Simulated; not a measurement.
Molecular dynamics of BF$_{3}$H$_{3}$N

Input file:

```yaml
crystal:
  periodic: [false, false, false]
  atoms:
    - { symbol: B, position_ang: [0.036005, -0.397568, -0.003541] }
    - { symbol: F, position_ang: [-0.271383, 0.251591, 1.558504] }
    - { symbol: F, position_ang: [1.175348, 0.143379, -0.400823] }
    - { symbol: F, position_ang: [-1.059535, -0.172739, -0.709136] }
    - { symbol: "N", position_ang: [0.128295, -1.741294, 0.703933] }
    - { symbol: H, position_ang: [-0.58931, -2.406628, 0.477062] }
    - { symbol: H, position_ang: [1.032803, -2.178245, 0.700524] }
    - { symbol: H, position_ang: [-0.128624, -0.837996, 1.641477] }
basis:
  gaussian: { orbitals: def2-SVP }
hamiltonian:
  xc: hf
md:
  timestep: 0.5
  n_steps: 200
  ensemble: nve
  temperature: 300.0
  initial_velocities: maxwell_boltzmann
  seed: 11162
```

Command:

```bash
$ dft run input.yaml --threads 1 --pin off --max-ram 2048MiB --backend cpu --events-out ev --progress --plain --runs-dir out
```

It starts at the highest image of a converged band. Of that band: Neighbouring images differ by up to 1.9 eV, so the band resolves the path poorly. A vibrational analysis at the climbing image gives one clearly imaginary mode, 1512i cm⁻¹: a first-order saddle point.

Output, in part (one step line in 3, the closing report, with atoms numbered from 0):

```
md step     0: t =     0.00 fs  T =   300.0 K  F+E_penalty+E_count = -10314.28736329 eV  E_kin = 0.232668 eV  conserved = -10314.05469529 eV  (34 SCF iters)
md step     3: t =     1.50 fs  T =   236.6 K  F+E_penalty+E_count = -10314.23704699 eV  E_kin = 0.183465 eV  conserved = -10314.05358200 eV  (37 SCF iters)
md step     6: t =     3.00 fs  T =   188.3 K  F+E_penalty+E_count = -10314.19960327 eV  E_kin = 0.146015 eV  conserved = -10314.05358804 eV  (37 SCF iters)
md step     9: t =     4.50 fs  T =   176.4 K  F+E_penalty+E_count = -10314.19069199 eV  E_kin = 0.136847 eV  conserved = -10314.05384458 eV  (38 SCF iters)
md step    12: t =     6.00 fs  T =   169.3 K  F+E_penalty+E_count = -10314.18455812 eV  E_kin = 0.131307 eV  conserved = -10314.05325077 eV  (37 SCF iters)
md step    15: t =     7.50 fs  T =   235.2 K  F+E_penalty+E_count = -10314.23666151 eV  E_kin = 0.182422 eV  conserved = -10314.05423964 eV  (37 SCF iters)
md step    18: t =     9.00 fs  T =   265.0 K  F+E_penalty+E_count = -10314.25965343 eV  E_kin = 0.205531 eV  conserved = -10314.05412232 eV  (59 SCF iters)
md step    21: t =    10.50 fs  T =   302.4 K  F+E_penalty+E_count = -10314.28792232 eV  E_kin = 0.234558 eV  conserved = -10314.05336402 eV  (37 SCF iters)
md step    24: t =    12.00 fs  T =   418.9 K  F+E_penalty+E_count = -10314.37991898 eV  E_kin = 0.324858 eV  conserved = -10314.05506117 eV  (36 SCF iters)
md step    27: t =    13.50 fs  T =   411.9 K  F+E_penalty+E_count = -10314.37318876 eV  E_kin = 0.319418 eV  conserved = -10314.05377092 eV  (37 SCF iters)
md step    30: t =    15.00 fs  T =   444.9 K  F+E_penalty+E_count = -10314.39786791 eV  E_kin = 0.345022 eV  conserved = -10314.05284559 eV  (37 SCF iters)
md step    33: t =    16.50 fs  T =   627.8 K  F+E_penalty+E_count = -10314.54243445 eV  E_kin = 0.486918 eV  conserved = -10314.05551596 eV  (37 SCF iters)
md step    36: t =    18.00 fs  T =   649.9 K  F+E_penalty+E_count = -10314.55766270 eV  E_kin = 0.504017 eV  conserved = -10314.05364601 eV  (37 SCF iters)
md step    39: t =    19.50 fs  T =   728.9 K  F+E_penalty+E_count = -10314.61988274 eV  E_kin = 0.565338 eV  conserved = -10314.05454468 eV  (37 SCF iters)
md step    42: t =    21.00 fs  T =   794.8 K  F+E_penalty+E_count = -10314.67154842 eV  E_kin = 0.616441 eV  conserved = -10314.05510753 eV  (36 SCF iters)
md step    45: t =    22.50 fs  T =   741.4 K  F+E_penalty+E_count = -10314.62797610 eV  E_kin = 0.574981 eV  conserved = -10314.05299551 eV  (37 SCF iters)
md step    48: t =    24.00 fs  T =   831.1 K  F+E_penalty+E_count = -10314.69942673 eV  E_kin = 0.644595 eV  conserved = -10314.05483155 eV  (36 SCF iters)
md step    51: t =    25.50 fs  T =   857.0 K  F+E_penalty+E_count = -10314.71862119 eV  E_kin = 0.664629 eV  conserved = -10314.05399258 eV  (59 SCF iters)
md step    54: t =    27.00 fs  T =   926.1 K  F+E_penalty+E_count = -10314.77309723 eV  E_kin = 0.718276 eV  conserved = -10314.05482136 eV  (37 SCF iters)
md step    57: t =    28.50 fs  T =   971.4 K  F+E_penalty+E_count = -10314.80795178 eV  E_kin = 0.753363 eV  conserved = -10314.05458902 eV  (36 SCF iters)
md step    60: t =    30.00 fs  T =   955.1 K  F+E_penalty+E_count = -10314.79423263 eV  E_kin = 0.740765 eV  conserved = -10314.05346776 eV  (38 SCF iters)
md step    63: t =    31.50 fs  T =  1027.1 K  F+E_penalty+E_count = -10314.85183339 eV  E_kin = 0.796565 eV  conserved = -10314.05526830 eV  (37 SCF iters)
md step    66: t =    33.00 fs  T =   978.5 K  F+E_penalty+E_count = -10314.81211294 eV  E_kin = 0.758903 eV  conserved = -10314.05320973 eV  (37 SCF iters)
md step    69: t =    34.50 fs  T =  1085.3 K  F+E_penalty+E_count = -10314.89665414 eV  E_kin = 0.841746 eV  conserved = -10314.05490849 eV  (37 SCF iters)
md step    72: t =    36.00 fs  T =  1160.4 K  F+E_penalty+E_count = -10314.95499592 eV  E_kin = 0.899985 eV  conserved = -10314.05501087 eV  (37 SCF iters)
md step    75: t =    37.50 fs  T =  1131.1 K  F+E_penalty+E_count = -10314.92998633 eV  E_kin = 0.877268 eV  conserved = -10314.05271860 eV  (37 SCF iters)
md step    78: t =    39.00 fs  T =  1266.8 K  F+E_penalty+E_count = -10315.03874093 eV  E_kin = 0.982491 eV  conserved = -10314.05625038 eV  (37 SCF iters)
md step    81: t =    40.50 fs  T =  1161.5 K  F+E_penalty+E_count = -10314.95416758 eV  E_kin = 0.900826 eV  conserved = -10314.05334186 eV  (37 SCF iters)
md step    84: t =    42.00 fs  T =  1181.0 K  F+E_penalty+E_count = -10314.97030676 eV  E_kin = 0.915906 eV  conserved = -10314.05440064 eV  (37 SCF iters)
md step    87: t =    43.50 fs  T =  1246.5 K  F+E_penalty+E_count = -10315.02211846 eV  E_kin = 0.966753 eV  conserved = -10314.05536573 eV  (37 SCF iters)
md step    90: t =    45.00 fs  T =  1176.4 K  F+E_penalty+E_count = -10314.96490870 eV  E_kin = 0.912338 eV  conserved = -10314.05257077 eV  (37 SCF iters)
md step    93: t =    46.50 fs  T =  1298.9 K  F+E_penalty+E_count = -10315.06338430 eV  E_kin = 1.007401 eV  conserved = -10314.05598294 eV  (37 SCF iters)
md step    96: t =    48.00 fs  T =  1221.5 K  F+E_penalty+E_count = -10315.00137770 eV  E_kin = 0.947331 eV  conserved = -10314.05404627 eV  (37 SCF iters)
md step    99: t =    49.50 fs  T =  1153.1 K  F+E_penalty+E_count = -10314.94894710 eV  E_kin = 0.894316 eV  conserved = -10314.05463124 eV  (37 SCF iters)
md step   102: t =    51.00 fs  T =  1101.7 K  F+E_penalty+E_count = -10314.90894312 eV  E_kin = 0.854418 eV  conserved = -10314.05452559 eV  (37 SCF iters)
md step   105: t =    52.50 fs  T =  1007.8 K  F+E_penalty+E_count = -10314.83487290 eV  E_kin = 0.781641 eV  conserved = -10314.05323143 eV  (37 SCF iters)
md step   108: t =    54.00 fs  T =  1051.5 K  F+E_penalty+E_count = -10314.87059376 eV  E_kin = 0.815529 eV  conserved = -10314.05506451 eV  (37 SCF iters)
md step   111: t =    55.50 fs  T =  1024.8 K  F+E_penalty+E_count = -10314.84832623 eV  E_kin = 0.794824 eV  conserved = -10314.05350198 eV  (37 SCF iters)
md step   114: t =    57.00 fs  T =  1091.1 K  F+E_penalty+E_count = -10314.90181858 eV  E_kin = 0.846205 eV  conserved = -10314.05561391 eV  (37 SCF iters)
md step   117: t =    58.50 fs  T =  1054.7 K  F+E_penalty+E_count = -10314.87211861 eV  E_kin = 0.817981 eV  conserved = -10314.05413780 eV  (38 SCF iters)
md step   120: t =    60.00 fs  T =  1022.3 K  F+E_penalty+E_count = -10314.84598411 eV  E_kin = 0.792882 eV  conserved = -10314.05310249 eV  (38 SCF iters)
md step   123: t =    61.50 fs  T =  1125.7 K  F+E_penalty+E_count = -10314.92914993 eV  E_kin = 0.873033 eV  conserved = -10314.05611706 eV  (38 SCF iters)
md step   126: t =    63.00 fs  T =  1055.3 K  F+E_penalty+E_count = -10314.87068700 eV  E_kin = 0.818464 eV  conserved = -10314.05222304 eV  (37 SCF iters)
md step   129: t =    64.50 fs  T =  1213.3 K  F+E_penalty+E_count = -10314.99708835 eV  E_kin = 0.940988 eV  conserved = -10314.05610019 eV  (36 SCF iters)
md step   132: t =    66.00 fs  T =  1226.4 K  F+E_penalty+E_count = -10315.00572171 eV  E_kin = 0.951135 eV  conserved = -10314.05458661 eV  (37 SCF iters)
md step   135: t =    67.50 fs  T =  1176.3 K  F+E_penalty+E_count = -10314.96502526 eV  E_kin = 0.912257 eV  conserved = -10314.05276830 eV  (38 SCF iters)
md step   138: t =    69.00 fs  T =  1300.2 K  F+E_penalty+E_count = -10315.06486681 eV  E_kin = 1.008383 eV  conserved = -10314.05648372 eV  (37 SCF iters)
md step   141: t =    70.50 fs  T =  1189.3 K  F+E_penalty+E_count = -10314.97515657 eV  E_kin = 0.922410 eV  conserved = -10314.05274672 eV  (37 SCF iters)
md step   144: t =    72.00 fs  T =  1225.0 K  F+E_penalty+E_count = -10315.00537310 eV  E_kin = 0.950080 eV  conserved = -10314.05529273 eV  (37 SCF iters)
md step   147: t =    73.50 fs  T =  1203.4 K  F+E_penalty+E_count = -10314.98788905 eV  E_kin = 0.933273 eV  conserved = -10314.05461641 eV  (59 SCF iters)
md step   150: t =    75.00 fs  T =  1114.0 K  F+E_penalty+E_count = -10314.91711560 eV  E_kin = 0.863947 eV  conserved = -10314.05316856 eV  (37 SCF iters)
md step   153: t =    76.50 fs  T =  1144.9 K  F+E_penalty+E_count = -10314.94380933 eV  E_kin = 0.887968 eV  conserved = -10314.05584107 eV  (37 SCF iters)
md step   156: t =    78.00 fs  T =  1033.1 K  F+E_penalty+E_count = -10314.85413662 eV  E_kin = 0.801192 eV  conserved = -10314.05294426 eV  (37 SCF iters)
md step   159: t =    79.50 fs  T =  1044.1 K  F+E_penalty+E_count = -10314.86545515 eV  E_kin = 0.809772 eV  conserved = -10314.05568324 eV  (37 SCF iters)
md step   162: t =    81.00 fs  T =   973.1 K  F+E_penalty+E_count = -10314.80829430 eV  E_kin = 0.754734 eV  conserved = -10314.05356075 eV  (38 SCF iters)
md step   165: t =    82.50 fs  T =   988.6 K  F+E_penalty+E_count = -10314.82031393 eV  E_kin = 0.766710 eV  conserved = -10314.05360412 eV  (38 SCF iters)
md step   168: t =    84.00 fs  T =  1078.9 K  F+E_penalty+E_count = -10314.89289399 eV  E_kin = 0.836784 eV  conserved = -10314.05610981 eV  (37 SCF iters)
md step   171: t =    85.50 fs  T =  1000.4 K  F+E_penalty+E_count = -10314.82803783 eV  E_kin = 0.775832 eV  conserved = -10314.05220605 eV  (37 SCF iters)
md step   174: t =    87.00 fs  T =  1117.0 K  F+E_penalty+E_count = -10314.92282335 eV  E_kin = 0.866313 eV  conserved = -10314.05650987 eV  (37 SCF iters)
md step   177: t =    88.50 fs  T =  1037.6 K  F+E_penalty+E_count = -10314.85832302 eV  E_kin = 0.804706 eV  conserved = -10314.05361751 eV  (37 SCF iters)
md step   180: t =    90.00 fs  T =  1023.5 K  F+E_penalty+E_count = -10314.84693855 eV  E_kin = 0.793786 eV  conserved = -10314.05315298 eV  (38 SCF iters)
md step   183: t =    91.50 fs  T =  1143.4 K  F+E_penalty+E_count = -10314.94327792 eV  E_kin = 0.886814 eV  conserved = -10314.05646408 eV  (37 SCF iters)
md step   186: t =    93.00 fs  T =  1060.6 K  F+E_penalty+E_count = -10314.87481997 eV  E_kin = 0.822532 eV  conserved = -10314.05228753 eV  (37 SCF iters)
md step   189: t =    94.50 fs  T =  1162.4 K  F+E_penalty+E_count = -10314.95759788 eV  E_kin = 0.901512 eV  conserved = -10314.05608625 eV  (37 SCF iters)
md step   192: t =    96.00 fs  T =  1110.2 K  F+E_penalty+E_count = -10314.91520834 eV  E_kin = 0.861052 eV  conserved = -10314.05415670 eV  (37 SCF iters)
md step   195: t =    97.50 fs  T =  1052.0 K  F+E_penalty+E_count = -10314.86938159 eV  E_kin = 0.815855 eV  conserved = -10314.05352631 eV  (37 SCF iters)
md step   198: t =    99.00 fs  T =  1069.4 K  F+E_penalty+E_count = -10314.88522098 eV  E_kin = 0.829361 eV  conserved = -10314.05586040 eV  (37 SCF iters)
md step   200: t =   100.00 fs  T =   990.1 K  F+E_penalty+E_count = -10314.82113377 eV  E_kin = 0.767911 eV  conserved = -10314.05322261 eV  (59 SCF iters)
Total energy: -10314.82113377 eV, -379.0626850293 hartree
Atom 0 at     0.174447    -0.929276    -0.439109 Å, force     0.018255     0.153140    -1.783392 eV/Å
Atom 1 at    -0.586610     1.412349     2.759226 Å, force    -1.774874     0.899440    -2.638912 eV/Å
Atom 2 at     1.187430    -0.076800    -0.480562 Å, force    -0.054410    -0.484125     0.686061 eV/Å
Atom 3 at    -0.984600    -0.431226    -0.833556 Å, force    -0.159766    -0.032936     0.564043 eV/Å
Atom 4 at     0.313461    -2.311454    -0.319651 Å, force    -0.970427    -0.656537     0.368473 eV/Å
Atom 5 at    -0.433991    -2.984091    -0.395268 Å, force    -0.229584     0.908829    -0.091960 eV/Å
Atom 6 at     1.116148    -2.833091    -0.114617 Å, force     1.384899     0.143497     0.280663 eV/Å
Atom 7 at    -0.123795     1.163483     3.440777 Å, force     1.785907    -0.931308     2.615025 eV/Å
Dipole moment:     0.255710    -0.714382     0.502237 e Å
```

All steps were run. The conserved energy stayed within 0.37 meV per atom of its start (net change 0.18 meV per atom), so the integration is sound. The kinetic energy rose, since the run started high on the potential surface and went downhill. It ends in pieces (BF2H2N + FH), so much of that is their flight and rotation, not heat. A run of 0.1 ps of so small a system gives no equilibrium averages. The orbitals stay closed-shell, which can raise the energy where a bond breaks towards radicals; this wasn't checked here.

Between its relaxed ends the band would form F2–H8 and break B1–F2, N5–H8. These pairs go: F2–H8 1.10 → 0.86 Å, B1–F2 1.72 → 4.04 Å, N5–H8 1.33 → 5.14 Å. In the last frame they stand as after the step (other bonds may differ from the relaxed reactants and products). It ends as BF2H2N + FH. Pairs count as bonded within 1.25 times the sum of covalent radii (0.12 Å more for H–H).

Last frame:

```xyz
8
Properties=species:S:1:pos:R:3
B 0.174 -0.929 -0.439
F -0.587 1.412 2.759
F 1.187 -0.077 -0.481
F -0.985 -0.431 -0.834
N 0.314 -2.312 -0.320
H -0.434 -2.984 -0.395
H 1.116 -2.833 -0.115
H -0.124 1.163 3.441
```

Time of the run: 100 s on 1 thread of AMD EPYC 9R45 96-Core Processor (Zen 5) (shared host), peak memory 0.17 GiB.
